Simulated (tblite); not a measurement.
Species: C4H9NP2.
SMILES with atom numbers: `[N:1]#[C:2][CH2:3][PH:4][CH2:5][CH2:6][PH2:7]` (hydrogens: H8, H9 on C3; H10 on P4; H11, H12 on C5; H13, H14 on C6; H15, H16 on P7)

Structure used (GFN2-xTB), in Å, numbered top down from 1:
```xyz
16
C4H9NP2 angstrom
N     -3.163   -1.261   -0.344
C     -2.744   -0.253    0.000
C     -2.168    0.977    0.445
P     -0.405    0.711    1.060
C      0.298   -0.125   -0.438
C      1.586   -0.810    0.010
P      2.234    0.151    1.460
H     -2.759    1.387    1.269
H     -2.149    1.706   -0.371
H     -0.694   -0.471    1.754
H      0.519    0.658   -1.173
H     -0.413   -0.823   -0.887
H      2.323   -0.882   -0.793
H      1.370   -1.824    0.364
H      2.635    1.267    0.727
H      3.522   -0.399    1.442
```

Method: GFN2-xTB as coded in tblite; computed harmonic values from a numerical Hessian at the method's own geometry, unscaled. The method is semi-empirical: single wavenumbers can be off by several per cent or more. Modes of hydrogen on phosphorus can be 10 to 20 % off. One conformer, not necessarily the lowest.

Harmonic wavenumbers (cm⁻¹): 53.8, 76.8, 122.8, 143.8, 171.3, 221.7, 296.1, 373.8, 378.7, 476.9, 660.1, 681.1, 693.6, 717.7, 728.5, 776.1, 837.6, 880.3, 908.0, 969.6, 998.9, 1043.2, 1067.8, 1084.2, 1127.7, 1147.2, 1172.0, 1234.5, 1239.3, 1381.4, 1438.7, 1453.5, 2250.6, 2263.5, 2306.0, 2391.0, 2919.0, 2937.3, 2940.3, 2949.5, 2950.6, 2955.5.

A = 4174, B = 895.5, C = 796.1 MHz; mass 133.021 u (most abundant isotopes); point group C1, symmetry number 1.

Task: Zero-point energy?

Result: ½Σν̃ = 25710 cm⁻¹ = 307.56 kJ/mol.

Task: What is S at 273.15 K and 1 bar for an ideal gas of classical rigid rotors and harmonic oscillators?

Result: Translation 168.03, rotation 120.54, vibration 99.39: S = 388.0 J/(mol K).

Task: And Cp and H(273.15 K) − H(0)?

Result: Cp = 137.17 J/(mol K), of which vibrations give 103.91 (their classical limit is 42 R = 349.2); H(273.15 K) − H(0) = 23.52 kJ/mol without the zero-point energy, 14.44 from vibrations.

Task: Which modes carry the vibrational entropy at 273.15 K?

Result: 53.8 cm⁻¹: 18.83; 76.8 cm⁻¹: 15.90; 122.8 cm⁻¹: 12.08; 143.8 cm⁻¹: 10.82; 171.3 cm⁻¹: 9.45; 221.7 cm⁻¹: 7.48 J/(mol K); the other 36 give 24.84 together.

Task: What must be added to the electronic energy to get the Gibbs energy at 273.15 K and 1 bar?

Result: ZPE + [H(273.15 K) − H(0)] − T·S = 307.56 + 23.52 − 105.97 = 225.11 kJ/mol.

Task: Blend soft modes into free rotors: weight 1/[1 + (100 cm⁻¹/ν̃)⁴] for the oscillator and the rest for a rotor with moment μB/(μ + B), μ = h/(8π²ν), B = 10⁻⁴⁴ kg m². What vibrational entropy results?

Result: 92.21 J/(mol K) in place of 99.39, which changes −T·S at 273.15 K by +1.96 kJ/mol.

Task: How do the functions run with temperature in this model?

Result: 
| T (K) | S (J/(mol K)) | Cp (J/(mol K)) | H − H(0) (kJ/mol) | G − H(0) (kJ/mol) | ln q(vib) |
| --- | --- | --- | --- | --- | --- |
| 100 | 287.2 | 75.0 | 5.29 | -23.43 | 1.50 |
| 200 | 349.8 | 109.6 | 14.51 | -55.44 | 3.88 |
| 300 | 401.3 | 147.3 | 27.34 | -93.04 | 6.22 |
| 500 | 492.5 | 211.1 | 63.59 | -182.65 | 10.81 |
| 800 | 605.8 | 270.4 | 136.63 | -348.02 | 17.32 |
| 1000 | 669.1 | 296.0 | 193.41 | -475.65 | 21.31 |

q(vib) and H(0) count from the zero-point level.

Hindered rotation and anharmonicity are outside this model. Other conformers, if any are populated, would add a mixing term that is left out. The structure is chiral; the term R ln 2 for an equal mix with its mirror image is left out.

The GFN2-xTB harmonic vibrations run behind this (16 atoms in its input) took 0.43 s of wall time on one thread of Arm Neoverse V2. The host was shared, so the time is rough.
